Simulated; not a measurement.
Task: These are the eigenvalues of the occupied orbitals of an atom or ion with whole-number occupations (eV). Method: scalar-relativistic Kohn-Sham, PBE, spin-polarised, spherical densities, point nucleus; computed with a radial shooting solver on a logarithmic mesh with Libxc functionals.

| orbital | eigenvalue |
|---|---|
| 1s up | -122777.7 |
| 1s down | -122777.7 |
| 2s up | -23441.75 |
| 2s down | -23441.23 |
| 2p up | -19370.68 |
| 2p down | -19370.24 |
| 3s up | -6229.777 |
| 3s down | -6229.553 |
| 3p up | -5106.306 |
| 3p down | -5106.061 |
| 3d up | -4169.135 |
| 3d down | -4168.741 |
| 4s up | -1871.199 |
| 4s down | -1870.731 |
| 4p up | -1503.974 |
| 4p down | -1503.545 |
| 4d up | -1147.506 |
| 4d down | -1146.997 |
| 4f up | -774.4257 |
| 4f down | -773.8767 |
| 5s up | -682.9744 |
| 5s down | -680.7699 |
| 5p up | -563.6265 |
| 5p down | -561.1121 |
| 5d up | -438.5424 |
| 5d down | -435.9480 |

Which element is it, and in what charge state? The configuration may be excited. Open shells, if any, are filled with parallel spins first.

Result: Z = 94, plutonium, charge +18: Pu18+ in [Xe] 4f14 5d8. The list shows which subshells hold electrons but not how many an open one holds; the 1s level, -4512 hartree, gives Z - s = 95.0 by -(Z - s)^2/2, which with screening and relativity narrows Z to a few neighbours, and the depths of the outer levels then fix element, charge and occupations together.

The run behind this needed 0.29 s of wall time on one thread of Arm Neoverse V2. The host was shared, so the time is rough.
